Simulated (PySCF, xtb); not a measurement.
1-chloro-1-fluoroethene (C2H2ClF), SMILES C=C(F)Cl.

GFN2-xTB run with xtb 6.7.1 at its own geometry gives an orbital gap of 4.89 eV and a dipole moment of 1.83 D.

Geometry: TPSSh-D3(BJ)/def2-SVP.

**Question.** What does PBE/def2-TZVPD (PySCF) give? (An estimate is asked for; the answer gives what the named calculation found.)

**Answer.** gap 5.16 eV (levels -6.48 and -1.32 eV), dipole 1.20 D.
